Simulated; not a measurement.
Species: At72+. Configuration: [Ne] 3s2 3p1. All-electron calculation, scalar-relativistic Kohn-Sham, PBE, spin-polarised, spherical densities, finite nucleus; open shells are filled with parallel spins first (spin-orbit coupling, left out, can overturn this in heavy ions); Fermi nuclear charge, rms radius 5.5391 fm. Program: a radial shooting solver on a logarithmic mesh with Libxc functionals.

Radial electron density D(r) = 4 pi r^2 rho(r):

r (bohr),D(r) (e/bohr),spin D(r)
0.000816,11.05,-0.000120
0.0009054,12.82,-0.000101
0.001013,15.01,-0.0000582
0.001124,17.34,0.0000118
0.001257,20.21,0.000136
0.001395,23.24,0.000319
0.001547,26.65,0.000596
0.001731,30.79,0.00105
0.001921,35.08,0.00166
0.002131,39.82,0.00256
0.002384,45.44,0.00396
0.002645,51.13,0.00584
0.002935,57.25,0.00849
0.003283,64.26,0.0126
0.003642,71.08,0.0179
0.004074,78.64,0.0260
0.004521,85.70,0.0365
0.005016,92.62,0.0509
0.00561,99.68,0.0724
0.006225,105.6,0.0997
0.006908,110.7,0.136
0.007726,114.8,0.190
0.008573,117.3,0.256
0.009513,118.3,0.342
0.01064,117.6,0.462
0.01181,115.3,0.605
0.01321,111.5,0.798
0.01465,107.2,1.02
0.01626,102.8,1.28
0.01819,98.86,1.60
0.02018,96.77,1.93
0.02239,96.96,2.27
0.02504,100.2,2.63
0.02779,106.2,2.91
0.03108,115.1,3.10
0.03449,124.4,3.12
0.03827,132.9,2.96
0.0428,138.9,2.54
0.0475,139.6,1.96
0.0527,134.5,1.26
0.05895,122.2,0.526
0.06541,105.8,0.0715
0.07258,86.99,0.0369
0.08118,67.14,0.647
0.09007,51.85,1.86
0.1007,40.49,3.69
0.1118,34.60,5.55
0.124,31.73,7.14
0.1387,29.67,8.06
0.154,26.87,7.97
0.1708,22.50,6.99
0.1911,16.54,5.31
0.212,10.96,3.61
0.2352,6.349,2.15
0.2631,2.995,1.05
0.292,1.263,0.460
0.3266,0.4096,0.156
0.3624,0.1179,0.0470
0.4021,0.02749,0.0115
0.4497,0.004419,0.00197
0.499,0.0006206,0.000293

D(r) has 2 maxima, at r = 0.00959, 0.0456 bohr, and minima at 0.0212 bohr, inside which lie 1.97 electrons.

The run behind this needed 0.12 s on one thread (processor not recorded).
